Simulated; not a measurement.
`CC[O][InH2]` → `[OH][InH2]` + `C=C` at 400 K and 1 bar (alkene loss).

Isolated molecules relaxed with PBE0-D4/def2-TZVP; ΔE leaves out vibrations. CBS: MP2 limit from def2 TZ/QZ plus the TZ coupled-cluster correction, frozen cores. This one scheme is used for every species. Elements past krypton have def2 core potentials. For In outer-core shells are correlated without core-valence functions, which leaves a few kJ/mol of doubt a bond. Each species was taken in one conformer, which may not be the lowest.

| species | CCSD(T)/CBS energy (Eh) | H − E (kJ/mol) | S (J/(mol·K)) |
| --- | --- | --- | --- |
| `CC[O][InH2]` | -345.28422 | 245.7 | 384.5 |
| `[OH][InH2]` | -266.78179 | 85.2 | 295.5 |
| `C=C` | -78.48111 | 149.4 | 232.7 |

H − E and S are ideal-gas, rigid-rotor, harmonic terms from PBE0-D4/def2-TZVP, for one conformer and one mirror image of each species. 1 Eh = 2625.50 kJ/mol, R = 8.31446 J/(mol·K).

Q: By hand: ΔE, ΔH, ΔS and ΔG.

A: ΔE = (-266.78179) + (-78.48111) − (-345.28422) = 0.02132 Eh = 56.0 kJ/mol. Δ(H − E) = 85.2 + 149.4 − 245.7 = -11.1, so ΔH = 44.9 kJ/mol. ΔS = 295.5 + 232.7 − 384.5 = 143.7 J/(mol·K). ΔG = 44.9 − 400 × (143.7)/1000 = -12.6 kJ/mol.

Q: By hand: the equilibrium constant, and the temperature at which ΔG would vanish if ΔH and ΔS stayed fixed.

A: log₁₀ K = −ΔG/(RT ln 10) = 1.6. ΔG = 0 at ΔH/ΔS = 312 K.

The number of gas molecules changes by +1, which sets the sign of ΔS. A doubt of 5 kJ/mol in ΔE shifts log₁₀ K by 0.7 here. Other conformers and mirror images would add mixing entropy, several J/(mol·K) or more a flexible species. Modes under 60 cm⁻¹, often nearly free rotors, make the harmonic entropy too high. These are equilibria of isolated gas molecules and say nothing of rates. Largest T1 diagnostic: 0.017 (customary marks: 0.02 for closed shells, 0.045 for open ones).

Wall-clock times of runs on species here (5 to 11 atoms): PBE0-D4/def2-TZVP relaxation (3 runs), 2.9 to 29 s each; PBE0-D4/def2-TZVP vibrational analysis (3 runs), 12 s to 5.3 min each. They ran on 2 threads of AMD EPYC 7R13 (where recorded). Some hosts were shared with other jobs. The program was a development build.
